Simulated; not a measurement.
Consider the ligand exchange at a Zn–S bond: `C[S][Zn][SH]` + HCl → `C[S][Zn][Cl]` + H₂S.

Calculated with an electronic-structure code (gas phase, PBE0-D4/def2-TZVP geometries, no zero-point term in ΔE). CCSD(T)/CBS adds triple-zeta CCSD(T) − MP2 to the extrapolated MP2 energy (def2 sets, frozen cores). This one scheme is used for every species. DFT in def2-TZVPP. B3LYP here is the variant with VWN-RPA as its local correlation; programs differ in this. Scalar relativity is left out up to krypton. One conformer a species, not always the lowest.

`C[S][Zn][SH]`:

Cartesian coordinates in Å:
```
C 0.249 1.654 -0.324
S 0.887 0.650 1.059
Zn 0.272 -1.343 0.503
S -0.312 -3.351 -0.055
H 0.523 2.686 -0.103
H -0.835 1.594 -0.401
H 0.705 1.372 -1.272
H -1.487 -3.261 0.593
```

HCl:

```xyz
2

Cl   -0.274   -0.426    0.391
H     0.274    0.426   -0.391
```

`C[S][Zn][Cl]`:

Cartesian coordinates in Å:
```
C -0.818 0.448 0.757
S -0.280 0.929 -0.919
Zn 1.232 -0.539 -1.347
Cl 2.711 -1.965 -1.780
H -1.246 -0.553 0.773
H -1.594 1.161 1.037
H -0.006 0.519 1.479
```

H₂S:

Cartesian coordinates in Å:
```
S 0.035 -0.140 -0.602
H 0.809 -0.406 0.460
H -0.845 0.546 0.142
```

| level | ΔE (kJ/mol) | difference from CCSD(T)/CBS |
| --- | --- | --- |
| LDA (SPW92) | -28.0 | 10.1 |
| revPBE-D4 | -31.0 | 7.1 |
| B3LYP-D4 | -37.6 | 0.5 |
| r2SCAN0-D4 | -38.2 | -0.1 |
| PBE-QIDH | -37.3 | 0.8 |
| r2SCAN | -36.1 | 2.0 |
| r2SCAN0 | -38.6 | -0.5 |
| BHLYP | -44.6 | -6.5 |
| CAM-B3LYP | -40.9 | -2.8 |
| HF/def2-SVP | -55.7 | -17.6 |
| CCSD/def2-SVP | -43.9 | -5.8 |
| CCSD(T)/def2-SVP | -42.2 | -4.1 |
| HF/def2-TZVPP | -54.4 | -16.3 |
| MP2/def2-QZVPP | -35.9 | 2.2 |
| SCS-MP2/def2-QZVPP | -39.6 | -1.5 |
| MP2/CBS(def2) | -35.9 | 2.2 |
| CCSD(T)/CBS | -38.1 | 0 |

Largest T1 diagnostic among the species: 0.014.

At CCSD(T), def2-SVP lies −4.1 kJ/mol from the extrapolated value and def2-TZVPP +1.3 kJ/mol. Leaving LDA and LC-ωPBE aside and taking each functional with its dispersion term where it has one, the values, not all of them listed here, spread over 12.4 kJ/mol, from BHLYP-D4 to PBE-D4. LDA lies +3.5 kJ/mol from PBE without D4. From PBE to PBE0 (25 % exact exchange), in def2-TZVPP and without D4, ΔE moves by −4.1 kJ/mol.

CCSD(T)/CBS has its own doubt, a few kJ/mol, so smaller differences from it don't rank the levels.

Wall-clock times of runs on species here (2 to 8 atoms): CCSD(T)/def2-SVP single point (2 runs), 0.1 to 0.15 s each on 2 threads; revPBE-D4/def2-TZVPP single point (4 runs), 0.15 to 1.8 s each on 2 to 4 threads; PBE0-D4/def2-TZVPP single point (4 runs), 0.2 to 2.9 s each on 2 to 4 threads; LC-wPBE/def2-TZVPP single point (2 runs), 1.7 to 2.2 s each on 4 threads; CCSD(T)/def2-QZVPP single point (2 runs), 0.95 to 8 s each on 2 threads; PBE0-D4/def2-TZVP vibrational analysis (4 runs), 1.5 to 87 s each on 2 to 4 threads. The processor was Intel Xeon 6975P-C (where recorded). Some hosts were shared, and the program was a development build.
